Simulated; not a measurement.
`OB([SiH3])Cl` + `C[O][Zn][OH]` → `C[O][Zn][O][SiH3]` + `OBCl`  (cleavage of the Si–B bond)

Calculated with an electronic-structure code (gas phase, PBE0-D4/def2-TZVP geometries, no zero-point term in ΔE). CCSD(T)/CBS adds triple-zeta CCSD(T) − MP2 to the extrapolated MP2 energy (def2 sets, frozen cores). This one scheme is used for every species. Functionals use def2-TZVPP. Scalar relativity is left out up to krypton. One conformer a species, not always the lowest.

CCSD(T)/CBS gives -126.6 kJ/mol.

Task: Another level gave -112.1 kJ/mol. Which?
A. PBE0-D4/def2-TZVPP
B. r2SCANh/def2-TZVPP
C. PBE/def2-TZVPP
D. BHLYP-D4/def2-TZVPP

Result: A. PBE0-D4 -112.1, r2SCANh -123.5, PBE -100.7, BHLYP-D4 -139.5 kJ/mol.

Largest T1 diagnostic among the species: 0.017.

From r2SCAN to r2SCAN0 (25 % exact exchange), in def2-TZVPP and without D4, ΔE moves by −6.7 kJ/mol. At CCSD(T), def2-SVP lies −10.0 kJ/mol from the extrapolated value and def2-TZVPP −1.8 kJ/mol. Leaving LDA and LC-ωPBE aside and taking each functional with its dispersion term where it has one, the values, not all of them listed here, spread over 40.0 kJ/mol, from BHLYP-D4 to PBE-D4.

Wall times of runs on species here: PBE0-D4/def2-TZVP vibrational analysis (4 runs), 42 s to 1.8 min each. They ran on 2 to 4 threads of various AMD EPYC and Arm Neoverse processors (where recorded), plus one NVIDIA H100 GPU for one of the runs. Some shared hosts and GPUs; development build.
